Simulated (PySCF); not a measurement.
Identify the unknown among the candidates.

All candidates are C6H13F.

| technique | computed result |
| --- | --- |
| NMR, other nuclei | isotropic shieldings of nuclei other than C and H, by class: 422 (1 F) ppm [GIAO PBE0/pcSseg-1] |
| 1H NMR | chemical shifts (computed TMS as zero) by class: 4.78 (2 H), 1.53 (2 H), 1.50 (2 H), 1.38 (2 H), 1.20 (2 H), 1.07 (3 H) ppm [GIAO PBE0/pcSseg-1] |
| Rotational structure | rotational constants A, B, C: 8.617, 0.819, 0.786 GHz [GFN2-xTB] |
| Dipole | 1.75 D [PBE0/pcSseg-1] |
| 13C NMR | chemical shifts (computed TMS as zero) by class: 87.2 (1 C), 38.3 (1 C), 37.0 (1 C), 32.4 (1 C), 28.8 (1 C), 17.4 (1 C) ppm [GIAO PBE0/pcSseg-1] |

The electronic properties come from PySCF, for the isolated species, density fitting. Levels stand in brackets. Isolated species at its GFN2-xTB geometry (one conformer only). Each NMR value is the plain mean over a class of atoms that symmetry, rotation or inversion makes alike.

Problem. Which candidate is it?
A. `CC(C)CCCF`
B. `CCCC(C)(C)F`
C. `CCCCCCF`
D. `CC(C)C(C)(C)F`

Solution. C. It is `CCCCCCF`. Numbering: `[CH3:1][CH2:2][CH2:3][CH2:4][CH2:5][CH2:6][F:7]`. Its formula, C6H13F, gives 0 degrees of unsaturation, so no ring and no π bond. 6 carbons fall into 6 classes; from least to most shielded: sp3 C–F carbon [C6] (87.2 ppm), chain CH2 carbon [C3] (38.3 ppm), chain CH2 carbon [C5] (37.0 ppm), chain CH2 carbon [C4] (32.4 ppm), chain CH2 carbon [C2] (28.8 ppm), methyl carbon [C1] (17.4 ppm). Hydrogen classes from least to most shielded: 2 H on an sp3 C–F carbon, C6 (4.78 ppm), 2 H on a chain CH2 carbon, C5 (1.53 ppm, a mean of values up to 0.7 ppm apart in this geometry), 2 H on a chain CH2 carbon, C4 (1.50 ppm, a mean of values up to 0.8 ppm apart in this geometry), 2 H on a chain CH2 carbon, C2 (1.38 ppm), 2 H on a chain CH2 carbon, C3 (1.20 ppm), 3 H on a methyl carbon, C1 (1.07 ppm). The other shieldings belong to: 422 ppm, alkyl fluorine [F7]. The optimised geometry has point group C1 and is an asymmetric top.

The others, at the same levels:
- `CC(C)C(C)(C)F` fails: it has 4 carbon classes against 6; its computed 13C shifts are 98.9 (1 C), 42.1 (1 C), 25.3 (2 C), 19.4 (2 C) ppm, 1H shifts are 1.77 (1 H), 1.29 (6 H), 0.97 (6 H) ppm and rotational constant A is 3.110 GHz (against 8.617 GHz).
- `CC(C)CCCF` fails: it has 5 carbon classes against 6; its computed 13C shifts are 87.1 (1 C), 39.4 (1 C), 34.4 (1 C), 32.6 (1 C), 24.9 (2 C) ppm, 1H shifts are 4.77 (2 H), 1.52 (2 H), 1.36 (1 H), 1.34 (2 H), 0.98 (6 H) ppm and rotational constant A is 5.281 GHz (against 8.617 GHz).
- `CCCC(C)(C)F` fails: it has 5 carbon classes against 6; its computed 13C shifts are 95.5 (1 C), 48.0 (1 C), 29.2 (2 C), 20.7 (1 C), 17.0 (1 C) ppm, 1H shifts are 1.56 (2 H), 1.40 (2 H), 1.34 (6 H), 1.04 (3 H) ppm and rotational constant A is 4.306 GHz (against 8.617 GHz).

Each candidate is one conformer, not necessarily the lowest. The conformers computed, where there is a choice (atom-mapped SMILES and torsion angles):
- `[CH3:1][CH2:2][CH2:3][CH2:4][CH2:5][CH2:6][F:7]`: C1–C2–C3–C4 180°, C2–C3–C4–C5 180°, C3–C4–C5–C6 180°, C4–C5–C6–F7 64°
- `[CH3:1][CH:2]([CH3:3])[C:4]([CH3:5])([CH3:6])[F:7]`: C1–C2–C4–C5 -60°
- `[CH3:1][CH:2]([CH3:3])[CH2:4][CH2:5][CH2:6][F:7]`: C1–C2–C4–C5 -64°, C2–C4–C5–C6 -175°, C4–C5–C6–F7 66°
- `[CH3:1][CH2:2][CH2:3][C:4]([CH3:5])([CH3:6])[F:7]`: C1–C2–C3–C4 -172°, C2–C3–C4–C5 179°

Cost: 5 timed runs behind this (inputs of 20 atoms) took 27 to 75 s of wall time each (median 39 s), on one thread of Arm Neoverse N1 or Intel Xeon Platinum 8488C (where recorded). Some hosts were shared with other jobs.
